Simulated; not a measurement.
Fr V, 83 electrons, occupied as [Xe] 4f14 5d10 6s1.75 6p3 6d0.25 (fractional occupations, a model configuration). All-electron calculation, Dirac Kohn-Sham, LDA (Slater exchange, Perdew-Wang correlation), spin-unpolarised, spherical densities, point nucleus; open shells fill j = l - 1/2 first. Program: a radial shooting solver on a logarithmic mesh with Libxc functionals.

Unscreened Slater integrals over Kohn-Sham orbitals (cm^-1). Large and small components are both included. Empty in this configuration: 6d5/2.

integral,value
"F0(6d3/2,6d3/2)",73755
"F2(6d3/2,6d3/2)",40460
"F0(6d3/2,6p3/2)",81971
"F2(6d3/2,6p3/2)",41911
"G1(6d3/2,6p3/2)",47737
"G3(6d3/2,6p3/2)",30418
"F0(6d3/2,6p1/2)",84207
"G1(6d3/2,6p1/2)",39739
"F0(6d3/2,6s1/2)",86327
"G2(6d3/2,6s1/2)",24047
"F0(6d3/2,6d5/2)",72889
"F2(6d3/2,6d5/2)",39958
"G2(6d3/2,6d5/2)",39895
"G4(6d3/2,6d5/2)",27289
"F0(6p3/2,6p3/2)",95714
"F2(6p3/2,6p3/2)",52867
"F0(6p3/2,6p1/2)",100060
"G2(6p3/2,6p1/2)",53047
"F0(6p3/2,6s1/2)",104310
"G1(6p3/2,6s1/2)",63552
"F0(6p3/2,6d5/2)",80641
"F2(6p3/2,6d5/2)",40592
"G1(6p3/2,6d5/2)",44691
"G3(6p3/2,6d5/2)",28593
"F0(6p1/2,6p1/2)",105420
"F0(6p1/2,6s1/2)",110770
"G1(6p1/2,6s1/2)",76017
"F0(6p1/2,6d5/2)",82727
"G3(6p1/2,6d5/2)",23650
"F0(6s1/2,6s1/2)",117390
"F0(6s1/2,6d5/2)",84710
"G2(6s1/2,6d5/2)",21410
"F0(6d5/2,6d5/2)",72066
"F2(6d5/2,6d5/2)",39540
"F4(6d5/2,6d5/2)",27052

Timing: the run behind this needed 0.22 s (wall time) on one thread (processor not recorded).
